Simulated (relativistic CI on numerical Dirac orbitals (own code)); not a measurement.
## Line list: Electric-dipole lines, Mt⁴⁵⁺

Calculated at this level of theory: Dirac-Coulomb-Breit CI, KLI orbitals optimised for each configuration, model QED, unscaled Slater integrals (own radial code, finite nucleus).

Configurations in the expansion (outside the closed core [Kr] 4d10): 4f¹⁴5s²5p², 4f¹⁴5s5p³, 4f¹⁴5s²5p5d, 4f¹⁴5p⁴, 4f¹⁴5s²5d², 4f¹⁴5s²5p5f, 4f¹⁴5s5p²5d, 4f¹⁴5s²5p5g, 4f¹⁴5s²5f², 4f¹⁴5s5p²5f, 4f¹⁴5p²5d², 4f¹²5s²5p⁴, 4f¹⁴5s²5d5f, 4f¹⁴5s5p²5g, 4f¹⁴5p³5d, 4f¹⁴5s5p5d², 4f¹⁴5s²5p6s, 4f¹³5s²5p³, 4f¹⁴5s²5g², 4f¹⁴5s²5d6s, 4f¹³5s5p⁴, 4f¹⁴5p²5f², 4f¹⁴5s²5d5g, 4f¹⁴5s²5p6p, 4f¹⁴5p³5f, 4f¹⁴5s5p5d5f, 4f¹⁴5s²5f6s, 4f¹⁴5p³6s, 4f¹⁴5s5p5d6s, 4f¹³5s5p³5d, 4f¹³5s²5p5d², 4f¹⁴5p²5g², 4f¹⁴5s5p²6s, 4f¹⁴5s²5p6d, 4f¹³5s²5p²5d, 4f¹⁴5s²5f5g. Levels of other configurations are missing.

| λ vac (nm) | Lower | Upper | A (s⁻¹) | log gf | S velocity/length |
| --- | --- | --- | --- | --- | --- |
| 3.0903 | 4f¹³5s²5p³ ³G5 [32] | 4f¹³5s²5p²5d ³G°5 [341] | 7.98e+12 | 1.10 | 0.98 |
| 3.0991 | 4f¹⁴5s²5p5d ³F°2 [6] | 4f¹⁴5s²5d² ³F2 [81] | 5.19e+12 | 0.57 | 1.01 |
| 3.1062 | 4f¹³5s²5p³ ³F3 [34] | 4f¹³5s²5p²5d ³G°4 [342] | 7.64e+12 | 1.00 | 1.00 |
| 3.1091 | 4f¹³5s²5p³ ³F4 [36] | 4f¹³5s²5p²5d ³G°5 [348] | 7.07e+12 | 1.05 | 1.00 |
| 3.1110 | 4f¹³5s²5p³ ³G5 [32] | 4f¹³5s²5p²5d ³H°6 [332] | 6.62e+12 | 1.10 | 1.00 |
| 3.1335 | 4f¹⁴5s5p²5d ³D2 [13] | 4f¹⁴5s5p5d² ³D°2 [144] | 8.94e+12 | 0.82 | 0.97 |
| 3.1393 | 4f¹⁴5s²5p² ³P0 [1] | 4f¹⁴5s²5p5d ³D°1 [7] | 7.69e+12 | 0.53 | 0.99 |
| 3.1450 | 4f¹⁴5s5p³ ³D°1 [5] | 4f¹⁴5s5p²5d ³F2 [58] | 5.13e+12 | 0.58 | 1.01 |
| 3.1593 | 4f¹⁴5s5p³ ³P°2 [4] | 4f¹⁴5s5p²5d ³D2 [52] | 5.50e+12 | 0.61 | 1.01 |
| 3.1630 | 4f¹⁴5s5p²5d ³D3 [14] | 4f¹⁴5s5p5d² ³F°4 [179] | 5.97e+12 | 0.91 | 0.97 |
| 3.1696 | 4f¹⁴5s5p³ ³D°1 [5] | 4f¹⁴5s5p²5d ³D1 [57] | 6.87e+12 | 0.49 | 1.01 |
| 3.1696 | 4f¹⁴5s²5p² ¹D2 [3] | 4f¹⁴5s²5p5d ³F°3 [24] | 4.97e+12 | 0.72 | 0.99 |
| 3.1718 | 4f¹⁴5s5p²5d ³F2 [15] | 4f¹⁴5s5p5d² ³G°3 [182] | 5.71e+12 | 0.78 | 0.96 |
| 3.1719 | 4f¹⁴5s²5p5d ³F°3 [9] | 4f¹⁴5s²5d² ¹G4 [89] | 5.29e+12 | 0.86 | 1.01 |
| 3.1721 | 4f¹⁴5s5p²5d ³D3 [14] | 4f¹⁴5s5p5d² ⁵D°3 [177] | 5.92e+12 | 0.80 | 0.96 |
| 3.1721 | 4f¹⁴5s5p³ ³P°2 [4] | 4f¹⁴5s5p²5d ³D3 [50] | 4.46e+12 | 0.67 | 1.01 |
| 3.1852 | 4f¹⁴5s²5p5f ³G3 [26] | 4f¹⁴5s²5d5f ³H°4 [273] | 5.83e+12 | 0.90 | 1.01 |
| 3.1854 | 4f¹⁴5s²5p² ¹D2 [3] | 4f¹⁴5s²5p5d ³D°2 [22] | 3.67e+12 | 0.45 | 0.99 |
| 3.2186 | 4f¹⁴5s²5p5d ³D°1 [7] | 4f¹⁴5s²5d² ³F2 [81] | 6.35e+12 | 0.69 | 1.00 |
| 3.6468 | 4f¹⁴5s²5p5d ³F°2 [6] | 4f¹⁴5s5p²5d ³G3 [54] | 3.37e+12 | 0.67 | 0.98 |
| 3.6647 | 4f¹⁴5s²5p² ¹D2 [3] | 4f¹⁴5s5p³ ¹D°2 [20] | 3.92e+12 | 0.60 | 0.98 |
| 3.6745 | 4f¹⁴5s²5p5d ³D°1 [7] | 4f¹⁴5s5p²5d ³F2 [58] | 4.17e+12 | 0.63 | 0.98 |
| 3.7362 | 4f¹⁴5s²5p5d ³P°2 [8] | 4f¹⁴5s5p²5d ³D3 [72] | 3.16e+12 | 0.67 | 0.98 |
| 5.1711 | 4f¹⁴5s²5p5d ³F°2 [6] | 4f¹⁴5s²5p5f ³G3 [26] | 1.16e+12 | 0.51 | 0.99 |
| 5.8402 | 4f¹⁴5s²5p² ³P2 [10] | 4f¹⁴5s²5p5d ³D°3 [35] | 1.78e+12 | 0.80 | 0.99 |
| 5.8415 | 4f¹⁴5s²5p5d ³D°3 [35] | 4f¹⁴5s²5p5f ¹G4 [128] | 2.34e+12 | 1.03 | 0.99 |
| 5.9885 | 4f¹⁴5s²5p5d ³F°3 [9] | 4f¹⁴5s²5p5f ³G4 [29] | 8.41e+11 | 0.61 | 0.99 |
| 5.9971 | 4f¹⁴5s²5p² ³P1 [2] | 4f¹⁴5s²5p5d ³P°2 [8] | 8.64e+11 | 0.37 | 0.98 |
| 6.0326 | 4f¹⁴5s5p³ ³P°2 [4] | 4f¹⁴5s5p²5d ³D3 [14] | 7.35e+11 | 0.45 | 0.99 |
| 6.0823 | 4f¹⁴5s²5p² ¹D2 [3] | 4f¹⁴5s²5p5d ³F°3 [9] | 7.65e+11 | 0.47 | 0.99 |

Terms are leading LS components. Brackets give the number of a level in order of energy, since labels repeat. The list gives strong lines, with weight on those to low levels, among the lowest 400 of 3099 levels, so that lines to higher ones, which can be the strongest, are missing. Levels whose partners in the same complex of configurations lie outside the list can be far off, and so can their lines. Rates are taken at the computed energies, electric ones in the length gauge. A velocity-to-length ratio far from 1 marks an uncertain rate.

At this charge energies of transitions that change n are usually good to better than 1 %, and those within a shell (Δn = 0) to a few per cent.

**Question.** From the table, what is the radiative lifetime of 4f¹⁴5s²5d² ³F2?

**Answer.** The listed rates from this level add up to about 1.15e+13 s⁻¹, 99 % of its decay; with all channels τ = 8.59e-14 s.

LS names give the leading component of a level, which can be under half, so a name can repeat, a term be missing and a line seem to break the LS rules.

Timing: the calculation behind this took 7.1 s (wall time) on one thread (processor not recorded).
